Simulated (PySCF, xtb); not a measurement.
Al2(mu-Br)2(OH)4 (Al2Br2H4O4), SMILES [OH][Al]([OH])[Br].[OH][Al]([OH])[Br] (of the two monomers; the molecule is their bridged dimer), neutral, multiplicity 1.

xtb 6.7.1 with GFN2-xTB at its own geometry gives an orbital gap of 6.77 eV and a dipole moment of 0.01 D.

The structure is a stationary point at ωB97X-D3(BJ)/def2-SVP. The isomer is the one that the SMILES or the coordinates give; other isomers of the formula were not compared. The values are those of a single conformer.

### Question
What does PBE/def2-SVP run with PySCF give? (Estimate from the structure and the level; the computed values follow.)

### Answer
gap 5.85 eV (levels -6.73 and -0.88 eV), dipole 0.01 D.
